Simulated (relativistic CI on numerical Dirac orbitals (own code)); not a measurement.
Calculated at this level of theory: Dirac-Coulomb-Breit CI, KLI orbitals optimised for each configuration, model QED (radiative potential, 1s self-energy scaled to tabulated hydrogen-like ionisation energies), unscaled Slater integrals (own radial code, finite nucleus).

Configuration list (outside the closed core [Ar] 3d10): 4s2.4p6.4d10.4f13, 4s2.4p6.4d9.4f14, 4s2.4p6.4d10.4f12.5s, 4s2.4p6.4d10.4f11.5s2, 4s2.4p6.4d10.4f12.5p, 4s2.4p5.4d10.4f14, 4s2.4p6.4d10.4f11.5s.5p, 4s2.4p6.4d10.4f12.5d, 4s2.4p6.4d9.4f13.5s, 4s2.4p6.4d10.4f11.5p2, 4s2.4p6.4d10.4f11.5s.5d, 4s2.4p6.4d9.4f12.5s2, 4s.4p6.4d10.4f14, 4s2.4p6.4d8.4f14.5s, 4s2.4p6.4d10.4f12.5f, 4s2.4p6.4d10.4f11.5p.5d, 4s2.4p6.4d9.4f12.5s.5p, 4s2.4p6.4d9.4f13.5p, 4s2.4p6.4d10.4f12.6s, 4s2.4p6.4d8.4f14.5p, 4s2.4p6.4d10.4f12.5g, 4s2.4p6.4d10.4f11.5d2, 4s2.4p6.4d9.4f12.5p2, 4s2.4p6.4d10.4f12.6p, 4s2.4p6.4d8.4f13.5s2, 4s2.4p6.4d9.4f13.5d, 4s2.4p5.4d10.4f12.5s2, 4s2.4p6.4d8.4f14.5d, 4s2.4p6.4d10.4f12.6d, 4s2.4p5.4d10.4f13.5s, 4s2.4p5.4d9.4f14.5s, 4s2.4p6.4d10.4f12.7s, 4s2.4p6.4d9.4f13.6s, 4p6.4d10.4f14.5s. Levels of other configurations are missing.

At this charge energies of transitions that change n are usually good to better than 1 %, and those within a shell (Δn = 0) to a few per cent.

Outline of the computed level scheme of No XLIV. Lowest level of each configuration: 4s2.4p6.4d10.4f13 2F°_7/2 at 0.000 eV; 4s2.4p6.4d10.4f12.5s 4H_13/2 at 303.583 eV; 4s2.4p6.4d10.4f12.5p 4G°_11/2 at 394.858 eV.

Some strong electric-dipole decays among the lowest 45 levels: 4s2.4p6.4d10.4f12.5p 2H°_11/2 → 4s2.4p6.4d10.4f12.5s 2I_13/2 (4.7e+10 s⁻¹); 4s2.4p6.4d10.4f12.5p 2F°_7/2 → 4s2.4p6.4d10.4f12.5s 4F_9/2 (4.6e+10 s⁻¹); 4s2.4p6.4d10.4f12.5p 4G°_11/2 → 4s2.4p6.4d10.4f12.5s 4H_13/2 (4.6e+10 s⁻¹); 4s2.4p6.4d10.4f12.5p 2K°_13/2 → 4s2.4p6.4d10.4f12.5s 2I_11/2 (4.0e+10 s⁻¹); 4s2.4p6.4d10.4f12.5p 2I°_13/2 → 4s2.4p6.4d10.4f12.5s 2H_11/2 (3.9e+10 s⁻¹); 4s2.4p6.4d10.4f12.5p 2G°_9/2 → 4s2.4p6.4d10.4f12.5s 2F_7/2 (3.7e+10 s⁻¹); 4s2.4p6.4d10.4f12.5p 4I°_11/2 → 4s2.4p6.4d10.4f12.5s 4H_9/2 (3.5e+10 s⁻¹); 4s2.4p6.4d10.4f12.5p 2G°_9/2 → 4s2.4p6.4d10.4f12.5s 4F_9/2 (2.6e+10 s⁻¹).

LS names give the leading component of a level, which can be under half, so a name can repeat, a term be missing and a line seem to break the LS rules.

Run time: the calculation behind this took 16 s (wall time) on one thread (processor not recorded).
